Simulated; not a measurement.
The caesium ion Cs36+, configuration [Ne] 3p6 3d3 (not the ground configuration).

Calculated with a radial shooting solver on a logarithmic mesh with Libxc functionals: scalar-relativistic Kohn-Sham, BP86, spin-polarised, spherical densities, finite nucleus; open shells are filled with parallel spins first (spin-orbit coupling, left out, can overturn this in heavy ions); Fermi nuclear charge, rms radius 4.8041 fm.

Energy parts (hartree):
| part | energy |
|---|---|
| total | -6750.2556 |
| kinetic | 7154.1142 |
| electron-nucleus | -14890.9177 |
| Hartree | 1114.7683 |
| exchange-correlation | -128.2204 |

Orbitals (lengths in bohr, moments of r in powers of bohr):
| orbital | occ. | eigenvalue (hartree) | <r> |
|---|---|---|---|
| 1s up | 1 | -1386.556 | 0.02610 |
| 1s down | 1 | -1386.552 | 0.02610 |
| 2s up | 1 | -274.9177 | 0.1112 |
| 2s down | 1 | -274.4941 | 0.1111 |
| 2p up | 3 | -254.1567 | 0.09728 |
| 2p down | 3 | -253.8353 | 0.09715 |
| 3s up | 0 | -101.3303 | 0.2764 |
| 3s down | 0 | -100.8190 | 0.2770 |
| 3p up | 3 | -94.77783 | 0.2696 |
| 3p down | 3 | -94.24868 | 0.2704 |
| 3d up | 3 | -86.61446 | 0.2397 |
| 3d down | 0 | -85.96974 | 0.2405 |
| 4p up | 0 | -48.99529 | 0.5319 |
| 4p down | 0 | -48.82902 | 0.5336 |

The highest occupied level is 3d up at -2356.9 eV. The configuration is held as typed, so some empty levels lie below it. The electron density at the nucleus is 2.993e+05 e/bohr^3 (large components only).

Cost: the calculation behind this took 0.11 s on one thread (processor not recorded).
